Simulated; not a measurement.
F, 9 electrons, occupied as 1s1.75 2s2 2p5.25 (fractional occupations, a model configuration). All-electron calculation, scalar-relativistic Kohn-Sham, OLYP, spin-unpolarised, spherical densities, point nucleus. Program: a radial shooting solver on a logarithmic mesh with Libxc functionals.

Radial electron density D(r) = 4 pi r^2 rho(r):

r (bohr),D(r) (e/bohr)
0.01296,0.6802
0.01595,0.9760
0.01964,1.383
0.02438,1.955
0.03002,2.676
0.03696,3.579
0.0455,4.652
0.05602,5.840
0.06953,7.069
0.0856,8.057
0.1054,8.624
0.1298,8.568
0.161,7.784
0.1983,6.513
0.2441,5.180
0.3006,4.329
0.3701,4.323
0.4593,5.119
0.5655,6.104
0.6963,6.617
0.8572,6.243
1.064,4.988
1.31,3.403
1.613,1.959
1.986,0.9511
2.445,0.3938
3.034,0.1330
3.736,0.03772

D(r) has 2 maxima, at r = 0.115, 0.713 bohr, and minima at 0.334 bohr, inside which lie 1.92 electrons.

The run behind this took 0.08 s on one thread of Arm Neoverse N1. The host was shared with other jobs, which can slow a run.
